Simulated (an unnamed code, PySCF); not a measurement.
C₅H₇F, SMILES C1(F)CCC=1C. Atoms are numbered in the order given.

```xyz
13

C      1.9243    -0.3648    -0.7221
C      0.4953    -0.2971    -0.3424
C     -0.3113     0.5876     0.2573
F     -0.1136     1.7959     0.7593
C     -1.5680    -0.2157     0.1982
C     -0.6581    -1.2715    -0.5045
H      2.0422    -0.5028    -1.8099
H      2.4540     0.5543    -0.4342
H      2.4266    -1.2175    -0.2354
H     -2.3775     0.1941    -0.4273
H     -1.9884    -0.5316     1.1667
H     -0.5563    -2.2201     0.0483
H     -0.9453    -1.4943    -1.5456
```

Geometry: PBE0-D3(BJ)/def2-SVP. The structure was generated by enumeration, and PubChem lists no compound with its InChIKey, so it may never have been made.

Two levels are set side by side: PBE-D3(BJ)/def2-SVP (unnamed code) and PBE0-D3(BJ)/def2-SVP (unnamed code). Each level has its own optimised geometry; the coordinates shown are those of the second. Frequencies come from the Hessian of PySCF at each geometry. Differences are taken from unrounded values.

```json
[
 {"quantity": "mean bond length (Å)", "PBE0-D3(BJ)": "1.264", "PBE-D3(BJ)": "1.273", "PBE-D3(BJ) minus PBE0-D3(BJ)": "0.010"},
 {"quantity": "bond C1–C2 (Å)", "PBE0-D3(BJ)": "1.480", "PBE-D3(BJ)": "1.486", "PBE-D3(BJ) minus PBE0-D3(BJ)": "0.006"},
 {"quantity": "bond C2–C3 (Å)", "PBE0-D3(BJ)": "1.339", "PBE-D3(BJ)": "1.353", "PBE-D3(BJ) minus PBE0-D3(BJ)": "0.014"},
 {"quantity": "bond C2–C6 (Å)", "PBE0-D3(BJ)": "1.519", "PBE-D3(BJ)": "1.528", "PBE-D3(BJ) minus PBE0-D3(BJ)": "0.009"},
 {"quantity": "bond C3–F4 (Å)", "PBE0-D3(BJ)": "1.323", "PBE-D3(BJ)": "1.338", "PBE-D3(BJ) minus PBE0-D3(BJ)": "0.015"},
 {"quantity": "bond C3–C5 (Å)", "PBE0-D3(BJ)": "1.493", "PBE-D3(BJ)": "1.502", "PBE-D3(BJ) minus PBE0-D3(BJ)": "0.009"},
 {"quantity": "bond C5–C6 (Å)", "PBE0-D3(BJ)": "1.561", "PBE-D3(BJ)": "1.572", "PBE-D3(BJ) minus PBE0-D3(BJ)": "0.011"},
 {"quantity": "bond C1–H7 (Å)", "PBE0-D3(BJ)": "1.103", "PBE-D3(BJ)": "1.112", "PBE-D3(BJ) minus PBE0-D3(BJ)": "0.009"},
 {"quantity": "bond C1–H8 (Å)", "PBE0-D3(BJ)": "1.099", "PBE-D3(BJ)": "1.107", "PBE-D3(BJ) minus PBE0-D3(BJ)": "0.008"},
 {"quantity": "bond C1–H9 (Å)", "PBE0-D3(BJ)": "1.103", "PBE-D3(BJ)": "1.112", "PBE-D3(BJ) minus PBE0-D3(BJ)": "0.009"},
 {"quantity": "bond C5–H10 (Å)", "PBE0-D3(BJ)": "1.102", "PBE-D3(BJ)": "1.111", "PBE-D3(BJ) minus PBE0-D3(BJ)": "0.008"},
 {"quantity": "bond C5–H11 (Å)", "PBE0-D3(BJ)": "1.102", "PBE-D3(BJ)": "1.111", "PBE-D3(BJ) minus PBE0-D3(BJ)": "0.008"},
 {"quantity": "bond C6–H12 (Å)", "PBE0-D3(BJ)": "1.103", "PBE-D3(BJ)": "1.111", "PBE-D3(BJ) minus PBE0-D3(BJ)": "0.009"},
 {"quantity": "bond C6–H13 (Å)", "PBE0-D3(BJ)": "1.103", "PBE-D3(BJ)": "1.111", "PBE-D3(BJ) minus PBE0-D3(BJ)": "0.009"},
 {"quantity": "highest harmonic wavenumber (cm⁻¹)", "PBE0-D3(BJ)": "3163", "PBE-D3(BJ)": "3070", "PBE-D3(BJ) minus PBE0-D3(BJ)": "-93"},
 {"quantity": "mean harmonic wavenumber (cm⁻¹)", "PBE0-D3(BJ)": "1431", "PBE-D3(BJ)": "1382", "PBE-D3(BJ) minus PBE0-D3(BJ)": "-50"},
 {"quantity": "zero-point energy (kcal/mol)", "PBE0-D3(BJ)": "67.53", "PBE-D3(BJ)": "65.18", "PBE-D3(BJ) minus PBE0-D3(BJ)": "-2.35"}
]
```

GGA bonds tend to be longer and softer than those of functionals with exact exchange. Differences between two approximate levels are no errors against the true value.
